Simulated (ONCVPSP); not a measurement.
# Configuration tests for mercury (ONCV)

| Property | Result |
| --- | --- |
| Element | mercury (Hg) |
| Generator | ONCVPSP 4.0.1 |
| Type | optimised norm-conserving Vanderbilt (ONCV) |
| Functional | PBE |
| Relativity | scalar-relativistic |
| Frozen core | [Xe] 4f14 |
| Valence charge | 12 |
| Reference configuration | 5d10 6s0.5 (charge +1.5) |
| Partial waves | 6s: rc 2.15 bohr, ncon 4, nbas 8, qcut 2.7 1/bohr, 1 projector; p scattering state at 0.14 Ha: rc 2.20 bohr, ncon 4, nbas 7, qcut 3.8 1/bohr, 2 projectors, debl 2 Ha; 5d: rc 1.95 bohr, ncon 4, nbas 8, qcut 8.5 1/bohr, 2 projectors, debl 1.2 Ha |
| Local potential | polynomial inside 1.80 bohr (lpopt 5, dvloc0 1 Ha) |
| Core correction | Teter function, fcfact 4, rcfact 1.7 |

In the p channel the program set the typed energies aside and used 0.050, 2.050 Ha.

Energies are relative to the spin-unpolarised reference configuration 5d10 6s0.5; without spin polarisation the order of configurations can differ from experiment. Not all tests gave a result: 1 of 4 tests not solved or not reliable.

| valence configuration | charge | ΔE all-electron (eV) | error AE − PS (meV) |
| --- | --- | --- | --- |
| 5d10 6s2 | 0 | -19.095 | -144 |
| 5d10 6s1 | +1 | -8.407 | -19 |
| 5d10 6s0 | +2 | 10.569 | -30 |

Note: ghosts flagged at negative energy: s at -27.7 eV; GHOST(+) flagged for p at 80.4 eV. A true bound ghost makes a file unfit for plane-wave use.

The ONCVPSP run behind this took 7.6 s on one thread (processor not recorded). The command was `oncvpsp.x < Hg.dat > Hg.out`.
